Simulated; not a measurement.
Reactions of C4H4F6O, SMILES `FCC(F)(F)COC(F)(F)F`.

Gas-phase electronic energies from the program, PBE0-D4/def2-TZVP geometries. CBS: MP2 limit from def2 TZ/QZ plus the TZ coupled-cluster correction, frozen cores. This one scheme is used for every species, atoms too. For atomizations the MP2-based limit and the directly extrapolated one differ by several kJ/mol either way, and by 10 to 25 for some Ge, Se and Sn compounds, so smaller differences from it don't rank the levels. Functionals use def2-TZVPP. B3LYP here is the variant with VWN-RPA as its local correlation; programs differ in this. Open shells (•) are unrestricted, without spin–orbit coupling. Spin–orbit coupling would lower the free atoms: a little for C, F, O. Each species was taken in one conformer, which may not be the lowest.

```tsv
reaction	CCSD(T)/CBS(def2) (kJ/mol)
`FCC(F)(F)COC(F)(F)F` → `FCC(F)(F)OC(F)(F)CF`	?
`FCC(F)(F)COC(F)(F)F` + H–F → `FCC(F)(F)CF` + `OC(F)(F)F`	10
`FCC(F)(F)COC(F)(F)F` → 4 C• + 6 F• + 4 H• + O•	6178
`FCC(F)(F)COC(F)(F)F` + H₂ → `CC(F)(F)CF` + `OC(F)(F)F`	-113
`FCC(F)(F)COC(F)(F)F` → `F[C]F` + `FCCOC(F)(F)F`	261
`FCC(F)(F)COC(F)(F)F` → `FC(F)COC(F)(F)C(F)F`	33
`FCC(F)(F)COC(F)(F)F` → `FCC(F)C(F)(F)OC(F)F`	31
`FCC(F)(F)COC(F)(F)F` + H–F → `FCOC(F)(F)F` + `FCC(F)F`	?
```

**Question.** Fill in the missing values. (An estimate is asked.)

**Answer.** The calculation gave: `FCC(F)(F)COC(F)(F)F` → `FCC(F)(F)OC(F)(F)CF`: +31.7 kJ/mol; `FCC(F)(F)COC(F)(F)F` + H–F → `FCOC(F)(F)F` + `FCC(F)F`: +50.3 kJ/mol.

Largest T1 diagnostic: 0.017, for `F[C]F`.

Wall times of runs on species here (2 to 15 atoms): PBE0-D4/def2-TZVPP single point (13 runs), 0.05 to 12 s each on 2 to 5 threads, plus one NVIDIA H100 GPU for 5 of the runs; PBE0-D4/def2-TZVP vibrational analysis (12 runs), 0.15 s to 3.7 min each on 2 to 5 threads, plus one NVIDIA H100 GPU for 4 of the runs. They ran on various AMD EPYC and Arm Neoverse processors (where recorded). Some hosts and some GPUs were shared with other jobs. The program was a development build.
